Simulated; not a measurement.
All-electron atom: Pt4+ in [Xe] 4f14 5d5 6d1 (not the ground configuration). Calculated with a radial shooting solver on a logarithmic mesh with Libxc functionals: scalar-relativistic Kohn-Sham, PBEsol, spin-polarised, spherical densities, finite nucleus; open shells are filled with parallel spins first (spin-orbit coupling, left out, can overturn this in heavy ions); Fermi nuclear charge, rms radius 5.427 fm.

Normalised radial functions P(r) = r R(r), r in bohr:

r,5d down,6d up
0.0006435,0.0000,0.0000
0.0008791,0.0000,0.0000
0.001191,0.0000,0.0000
0.001628,0.0000,0.0000
0.002206,0.0001,0.0000
0.003014,0.0002,0.0001
0.004084,0.0004,0.0002
0.00558,0.0008,0.0004
0.007562,0.0019,0.0008
0.01033,0.0043,0.0018
0.014,0.0094,0.0040
0.01913,0.0202,0.0087
0.02592,0.0411,0.0176
0.03541,0.0802,0.0344
0.04838,0.1439,0.0616
0.06557,0.2267,0.0971
0.08958,0.3040,0.1300
0.1214,0.3063,0.1306
0.1659,0.1533,0.0643
0.2248,-0.1471,-0.0648
0.3071,-0.4327,-0.1851
0.4162,-0.4184,-0.1724
0.5686,-0.0043,0.0144
0.7706,0.5604,0.2521
1.053,0.9266,0.3514
1.427,0.8887,0.1767
1.949,0.5716,-0.2217
2.663,0.2397,-0.5767
3.609,0.0598,-0.6186
4.93,0.0067,-0.3410
6.682,0.0003,-0.0946
9.128,0.0000,-0.0099

5d down (empty): eigenvalue -56.329 eV, 2 radial nodes at r = 0.196, 0.570 bohr, <r> = 1.39 bohr, 90 % of the charge inside 2.07 bohr. 6d up: eigenvalue -23.957 eV, 3 radial nodes at r = 0.195, 0.558, 1.66 bohr, <r> = 3.39 bohr, 90 % of the charge inside 4.79 bohr.

The run behind this took 0.21 s of wall time on one thread (processor not recorded).
